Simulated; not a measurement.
Problem. The uranium ion U10+ is in [Hg] 6p2. Method: scalar-relativistic Kohn-Sham, LDA (Slater exchange, Perdew-Wang correlation), spin-polarised, spherical densities, finite nucleus; Fermi nuclear charge, rms radius of each element as measured or else 0.836 A^(1/3) + 0.57 fm; computed with a radial shooting solver on a logarithmic mesh with Libxc functionals. Open shells are filled with parallel spins first. One electron is removed from 5d, 6p, 5p, 6s in turn, with full relaxation. Which removal costs least, and what does each cost?

Solution. 6p 150.76 eV; 6s 181.41 eV; 5d 250.25 eV; 5p 361.87 eV. The 6p electron leaves first.

Cost: 5 timed runs behind this needed 0.42 to 0.55 s of wall time each (median 0.47 s), on one thread (processor not recorded).
